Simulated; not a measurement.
The numbers below are computed, except where a source is named.
All-electron atom: Ni IV in [Ar] 3d7.

Code: a radial shooting solver on a logarithmic mesh with Libxc functionals. Model: scalar-relativistic Kohn-Sham, PBEsol, spin-polarised, spherical densities, point nucleus; open shells are filled with parallel spins first.

Energy parts (eV):
part                      energy
total                 -41279.044
kinetic                41850.730
electron-nucleus      -98135.529
Hartree                16664.650
exchange-correlation   -1658.896

Orbitals (lengths in bohr, moments of r in powers of bohr):
orbital	occ.	eigenvalue (eV)	<r^4>
1s up	1	-8244.298	0.00003993
1s down	1	-8244.296	0.00003992
2s up	1	-1021.772	0.008773
2s down	1	-1019.901	0.008727
2p up	3	-884.8468	0.006594
2p down	3	-883.4324	0.006548
3s up	1	-151.7719	0.6263
3s down	1	-148.1320	0.6358
3p up	3	-112.0242	0.8335
3p down	3	-108.4471	0.8552
3d up	5	-48.4779	2.262
3d down	2	-45.0508	2.568
4s up	0	-33.6898	37.77
4s down	0	-32.5209	40.76
4p up	0	-25.5429	68.25
4p down	0	-24.6428	74.57

The highest occupied level is 3d down at -45.051 eV. The density falls to 0.001 e/bohr^3 at r = 2.67 bohr. Summed over all electrons, <r^2> = 13.00 bohr^2, which gives a Langevin (diamagnetic) susceptibility term of -10.3 x 10^-6 cm^3/mol. Spin moment in Bohr magnetons: 3. For comparison, the ionisation energy in NIST's Atomic Spectra Database is 54.9 eV (semi-empirical). In exact Kohn-Sham theory the highest level is minus the ionisation energy, but local and semilocal functionals leave it too shallow, through self-interaction and a potential that decays too fast; potentials with the right tail come closer.

Run time: the calculation behind this took 0.16 s on one thread (processor not recorded).
